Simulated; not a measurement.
Reactions of C$_{2}$H$_{7}$ClGe (`C[CH](Cl)[GeH3]`).

Calculated with an electronic-structure code (gas phase, PBE0-D4/def2-TZVP geometries, no zero-point term in ΔE). CCSD(T)/CBS adds triple-zeta CCSD(T) − MP2 to the extrapolated MP2 energy (def2 sets, frozen cores). This one scheme is used for every species. DFT in def2-TZVPP. B3LYP here is the variant with VWN-RPA as its local correlation; programs differ in this. For Br, Ge outer-core shells are correlated without core-valence functions, which leaves a few kJ/mol of doubt a bond. Scalar relativity is left out up to krypton. Each species was taken in one conformer, which may not be the lowest.

```tsv
reaction	B3LYP-D4 (kJ/mol)	CCSD/CBS(def2) (kJ/mol)	MP2/CBS(def2) (kJ/mol)	PBE-D4 (kJ/mol)	CCSD(T)/CBS(def2) (kJ/mol)
`C[CH](Cl)[GeH3]` + `CS[SiH2][SiH3]` → `[SiH3][SiH2][S][GeH3]` + `CC(C)Cl`	-98	-97	-98	-95	-96
`C[CH](Cl)[GeH3]` + `CO[SiH2]N` → `CO[SiH2][NH][GeH3]` + `CCCl`	-31	-30	-25	-24	-27
`C[CH](Cl)[GeH3]` + `C=C[Si](F)(Cl)Cl` → `F[Si](Cl)(Cl)[GeH3]` + `C=CC(C)Cl`	-5	2	5	-13	2
`C[CH](Cl)[GeH3]` + `CS[SiH2]O` → `O[SiH2][S][GeH3]` + `CC(C)Cl`	-94	-94	-95	-91	-93
`C[CH](Cl)[GeH3]` + HBr → `Cl[CH]([GeH3])Br` + CH₄	19	25	18	17	22
`C[CH](Cl)[GeH3]` + `OBF` → `FB[O][GeH3]` + `CCCl`	-51	-47	-41	-41	-44
```

Largest T1 diagnostic: 0.013, for `OBF`.

Wall-clock times of runs on species here: PBE0-D4/def2-TZVP vibrational analysis (11 runs), 1.7 s to 3.4 min each. They ran on 2 to 4 threads of various AMD EPYC, Arm Neoverse and Intel Xeon processors (where recorded). Some shared hosts; development build.
